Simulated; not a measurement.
The numbers below are computed, except where a source is named.
Species: the neptunium ion Np9+. Configuration: [Hg] 5f1 6p3. Level of theory: scalar-relativistic Kohn-Sham, LB94 model potential, spin-polarised, spherical densities, finite nucleus; open shells are filled with parallel spins first (spin-orbit coupling, left out, can overturn this in heavy ions); Fermi nuclear charge, rms radius 5.7436 fm (a radial shooting solver on a logarithmic mesh with Libxc functionals). Some entries of the table are withheld. Estimate them.

| orbital | occ. | eigenvalue (hartree) | <r^2> (bohr^2) |
|---|---|---|---|
| 1s up | 1 | -4392.463 | 0.0002533 |
| 1s down | 1 | -4392.463 | 0.0002533 |
| 2s up | 1 | -829.7377 | 0.003777 |
| 2s down | 1 | -829.7333 | 0.003777 |
| 2p up | 3 | -688.2870 | 0.003393 |
| 2p down | 3 | -688.2809 | 0.003393 |
| 3s up | 1 | -214.4034 | 0.02418 |
| 3s down | 1 | -214.3970 | 0.02418 |
| 3p up | 3 | -175.2327 | 0.02601 |
| 3p down | 3 | -175.2262 | 0.02601 |
| 3d up | 5 | -141.6515 | 0.02167 |
| 3d down | 5 | -141.6464 | 0.02167 |
| 4s up | 1 | -58.83346 | 0.1117 |
| 4s down | 1 | -58.82349 | 0.1118 |
| 4p up | 3 | -46.07975 | 0.1306 |
| 4p down | 3 | -46.07245 | 0.1306 |
| 4d up | 5 | -33.36192 | 0.1420 |
| 4d down | 5 | -33.35602 | 0.1421 |
| 4f up | 7 | -19.95274 | 0.1398 |
| 4f down | 7 | -19.94611 | 0.1398 |
| 5s up | 1 | -17.05977 | 0.4692 |
| 5s down | 1 | -17.05171 | 0.4698 |
| 5p up | 3 | -13.01877 | 0.5937 |
| 5p down | 3 | -13.01476 | 0.5955 |
| 5d down | 5 | (1) | 0.8010 |
| 5d up | 5 | (2) | 0.7980 |
| 6s down | 1 | -6.37896 | (3) |
| 6s up | 1 | -6.36286 | (4) |
| 6p up | 3 | -5.16074 | 2.550 |
| 6p down | 0 | -5.15115 | 2.508 |
| 5f down | 0 | -4.84097 | 1.382 |
| 5f up | 1 | -4.82644 | 1.397 |

Answer. 
(1) 5d down eigenvalue (hartree): -8.80347
(2) 5d up eigenvalue (hartree): -8.79624
(3) 6s down <r^2> (bohr^2): 1.899
(4) 6s up <r^2> (bohr^2): 1.925

Timing: the run behind this took 0.64 s of wall time on one thread (processor not recorded).
